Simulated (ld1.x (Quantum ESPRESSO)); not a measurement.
# Debugging a pseudopotential input (I (Z = 53), ld1.x (Quantum ESPRESSO) 7.5)

Command:

```bash
ld1.x < I.in > I.out
```

Input:

```
&input
   title='I', zed=53., rel=1, dft='PZ', iswitch=3, isic=1,
   config='[Kr] 4d10 5s2 5p4.5',
   nld=3, rlderiv=1.90, eminld=-6.0, emaxld=5.0, deld=0.02
 /
 &inputp
   pseudotype=2, tm=.true., lloc=2,
   nlcc=.true., rcore=0.95,
   file_pseudopw='I.UPF', file_wfcaegen='ae.wfc', file_wfcncgen='nc.wfc', file_beta='beta', file_chi='chi'
 /
3
5S  1  0   2.00   0.00  1.50  1.50  0.0
5P  2  1   4.50   0.00  1.75  1.75  0.0
4D  3  2  10.00   0.00  0.95  0.95  0.0
 &test
   configts(1)='4d10 5s2 5p4.5'
 /
```

Output:

```
Program LD1 v.7.5

 %%%%%%%%%%%%%%%%%%%%%%%%%%%%%%%%%%%%%%%%%%%%%%%%%%%%%%%%%%%%%%%%%%%%%%%%%%%%%%
     Error in routine ld1_readin (1):
     SIC available with all-electron only
 %%%%%%%%%%%%%%%%%%%%%%%%%%%%%%%%%%%%%%%%%%%%%%%%%%%%%%%%%%%%%%%%%%%%%%%%%%%%%%

     stopping ...
```

Problem. This input was made by a single change from one that runs to its end. What was changed?

Solution. The change: self-interaction correction asked for in a generation. The program refuses the input: "ld1_readin: SIC available with all-electron only".
